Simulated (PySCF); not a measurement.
Several species in one continuum solvent.

Computed with PySCF at PBE0/pcSseg-1, non-relativistic, each on one gas-phase PBE0-D3(BJ)/def2-SVP geometry that isn't relaxed in the solvent. The solvent is an IEF-PCM continuum (van der Waals radii × 1.2). Specific hydrogen bonds and non-electrostatic terms are outside this model. Spin–orbit coupling is left out although an atom past zinc is present.

Question: Order them by E(solvent) − E(gas) in acetone (ε = 20.49), most negative first (kcal/mol).
A. `[CH2:1]=[CH:2][CH2:3][SeH:4]` with C1–C2–C3–Se4 -117°, C2–C3–Se4–H 58°
B. `[CH3:1][C@@H:2]([F:3])[O:4][B:5]([OH:6])[OH:7]` with C1–C2–O4–B5 156°, C2–O4–B5–O6 170°, O4–B5–O6–H -3°, O4–B5–O7–H 180°
C. `[SeH:1][CH:2]1[CH2:3][CH2:4]1` with H–Se1–C2–C3 142°
D. `[SiH3:1][NH:2][SiH2:3][GeH2:4][GeH3:5]` with Si1–N2–Si3–Ge4 7°, N2–Si3–Ge4–Ge5 -66°

Answer: B (-7.6), A (-3.2), C (-2.6), D (-1.7).

| SMILES | charge | ΔE (kcal/mol) | polarisation term (kcal/mol) | HOMO shift (eV) | dipole gas (D) | dipole solvent (D) | atoms |
| --- | --- | --- | --- | --- | --- | --- | --- |
| C[C@@H](F)OB(O)O | 0 | -7.6 | -8.1 | -0.05 | 1.59 | 1.90 | 13 |
| C=CC[SeH] | 0 | -3.2 | -3.5 | -0.08 | 1.21 | 1.60 | 10 |
| [SeH]C1CC1 | 0 | -2.6 | -2.9 | -0.11 | 1.43 | 1.87 | 10 |
| [SiH3]N[SiH2][GeH2][GeH3] | 0 | -1.7 | -1.9 | +0.16 | 1.07 | 1.38 | 16 |

The polarisation term is half the interaction of the solute with the induced surface charges.

Time and hardware: 8 timed runs behind this (PBE0/pcSseg-1 NMR shielding; inputs of 10 to 16 atoms) took 8.1 to 41 s of wall time each (median 26 s), on one thread of Intel Xeon 6975P-C (where recorded). Some hosts were shared with other jobs.
